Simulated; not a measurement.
C2H7NSi2, SMILES `NC#C[SiH2][SiH3]`. Charge 0, multiplicity 1.

Cartesian coordinates in Å:
```
N 2.291 -1.278 -1.877
C 1.383 -0.486 -1.304
C 0.597 0.257 -0.755
Si -0.595 1.294 0.116
Si -1.548 0.025 1.836
H 2.578 -1.031 -2.811
H 2.175 -2.270 -1.738
H -1.665 1.765 -0.807
H 0.065 2.499 0.690
H -0.498 -0.432 2.785
H -2.233 -1.172 1.275
H -2.549 0.830 2.589
```

(1) List the harmonic frequencies (cm⁻¹, unscaled) at PBE0-D4/def2-TZVP. (Best estimate.)

(2) Is this a minimum?

(3) Give the ideal-gas thermochemistry at 298.15 K and 1 bar (rigid rotor, harmonic oscillator; point group C1, symmetry number 1).

(4) And at 400, 500, 600, 800 and 1000 K?

## Answers

(1) The calculation gave: 64, 74, 89, 136, 211, 354, 408, 413, 456, 513, 528, 564, 595, 722, 784, 881, 934, 937, 949, 1178, 1239, 1634, 2201, 2203, 2212, 2221, 2225, 2293, 3574, 3666.

(2) Yes, all 30 modes are real.

(3) Zero-point energy 204.9 kJ/mol; H(298) − E = 230.5 kJ/mol; entropy 384.3 J/(mol·K), of which translation 166.4, rotation 117.4, vibration 100.4; G(298) − E = 115.9 kJ/mol. Modes under 100 cm⁻¹ are hindered rotations or soft bends, so the harmonic entropy is rough.

(4) 
| T (K) | H − E (kJ/mol) | S (J/mol/K) | G − E (kJ/mol) |
| --- | --- | --- | --- |
| 400 | 245.2 | 426.7 | 74.6 |
| 500 | 261.7 | 463.4 | 30.0 |
| 600 | 279.8 | 496.3 | -18.0 |
| 800 | 319.6 | 553.5 | -123.1 |
| 1000 | 363.3 | 602.1 | -238.8 |

Wall times of runs on this molecule (12 atoms): PBE0-D4/def2-TZVP relaxation, 99 s; PBE0-D4/def2-TZVP vibrational analysis, 2.7 min. They ran on 4 threads of Arm Neoverse V1. The hosts were shared, so the times are rough. The program was a development build.
